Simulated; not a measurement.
Species: U55+. Configuration: [Kr] 4d1. Method: Dirac Kohn-Sham, PBE, spin-unpolarised, spherical densities, finite nucleus; open shells fill j = l - 1/2 first; Fermi nuclear charge, rms radius 5.8571 fm; computed with a radial shooting solver on a logarithmic mesh with Libxc functionals.

Spin-orbit splittings of the eigenvalues, e(l+1/2) - e(l-1/2), with zeta = 2 splitting/(2l+1) and mean radii in bohr:

shell  occ.  splitting (eV)  zeta (eV)  <r> j=l-1/2  <r> j=l+1/2
2p        6            3832       2555      0.04573      0.05592
3p        6           911.8      607.8       0.1363       0.1537
3d       10           187.2      74.89       0.1322       0.1374
4p        6           304.3      202.9       0.2868       0.3121
4d        1           62.83      25.13       0.2984       0.3052

The run behind this took 0.1 s on one thread (processor not recorded).
